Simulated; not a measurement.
Co, 27 electrons, occupied as [Ar] 3d(up 3.875, down 3.125) 4s2 (fractional occupations, a model configuration).

All-electron calculation, scalar-relativistic Kohn-Sham, LDA (Slater exchange, Perdew-Wang correlation), spin-polarised, spherical densities, finite nucleus; Fermi nuclear charge, rms radius 3.7875 fm. Program: a radial shooting solver on a logarithmic mesh with Libxc functionals.

Energy parts (eV):
total: -37844.980
kinetic: 38316.038
electron-nucleus: -90727.661
Hartree: 16115.088
exchange-correlation: -1548.444

Orbitals (lengths in bohr, moments of r in powers of bohr; <r^-3> diverges for s and p1/2; r(90%) holds 90 % of the orbital's charge):
[
 {"orbital": "1s up", "occ.": "1", "eigenvalue (eV)": "-7576.654", "r(90%)": "0.101", "<r^-3>": "-", "<1/r>": "26.99", "<r>": "0.05628"},
 {"orbital": "1s down", "occ.": "1", "eigenvalue (eV)": "-7576.649", "r(90%)": "0.101", "<r^-3>": "-", "<1/r>": "26.99", "<r>": "0.05628"},
 {"orbital": "2s up", "occ.": "1", "eigenvalue (eV)": "-897.2613", "r(90%)": "0.397", "<r^-3>": "-", "<1/r>": "5.800", "<r>": "0.2561"},
 {"orbital": "2s down", "occ.": "1", "eigenvalue (eV)": "-896.8504", "r(90%)": "0.397", "<r^-3>": "-", "<1/r>": "5.802", "<r>": "0.2560"},
 {"orbital": "2p up", "occ.": "3", "eigenvalue (eV)": "-769.5803", "r(90%)": "0.369", "<r^-3>": "548.2", "<1/r>": "5.700", "<r>": "0.2253"},
 {"orbital": "2p down", "occ.": "3", "eigenvalue (eV)": "-769.2633", "r(90%)": "0.369", "<r^-3>": "548.5", "<1/r>": "5.701", "<r>": "0.2252"},
 {"orbital": "3s up", "occ.": "1", "eigenvalue (eV)": "-102.2539", "r(90%)": "1.16", "<r^-3>": "-", "<1/r>": "1.833", "<r>": "0.7749"},
 {"orbital": "3s down", "occ.": "1", "eigenvalue (eV)": "-101.4539", "r(90%)": "1.16", "<r^-3>": "-", "<1/r>": "1.832", "<r>": "0.7755"},
 {"orbital": "3p up", "occ.": "3", "eigenvalue (eV)": "-65.8874", "r(90%)": "1.26", "<r^-3>": "69.73", "<1/r>": "1.691", "<r>": "0.8165"},
 {"orbital": "3p down", "occ.": "3", "eigenvalue (eV)": "-65.1091", "r(90%)": "1.26", "<r^-3>": "69.52", "<1/r>": "1.689", "<r>": "0.8176"},
 {"orbital": "3d up", "occ.": "3.875", "eigenvalue (eV)": "-8.7898", "r(90%)": "1.88", "<r^-3>": "5.943", "<1/r>": "1.290", "<r>": "1.064"},
 {"orbital": "3d down", "occ.": "3.125", "eigenvalue (eV)": "-8.1051", "r(90%)": "1.91", "<r^-3>": "5.859", "<1/r>": "1.280", "<r>": "1.079"},
 {"orbital": "4s up", "occ.": "1", "eigenvalue (eV)": "-5.7388", "r(90%)": "4.38", "<r^-3>": "-", "<1/r>": "0.4576", "<r>": "2.855"},
 {"orbital": "4s down", "occ.": "1", "eigenvalue (eV)": "-5.6062", "r(90%)": "4.43", "<r^-3>": "-", "<1/r>": "0.4526", "<r>": "2.884"}
]

The highest occupied level is 4s down at -5.606 eV. Summed over all electrons, <r^2> = 36.77 bohr^2, which gives a Langevin (diamagnetic) susceptibility term of -29.1 x 10^-6 cm^3/mol. The density falls to 0.001 e/bohr^3 at r = 4.37 bohr.

Time and hardware: the calculation behind this took 0.15 s (wall time) on one thread (processor not recorded).
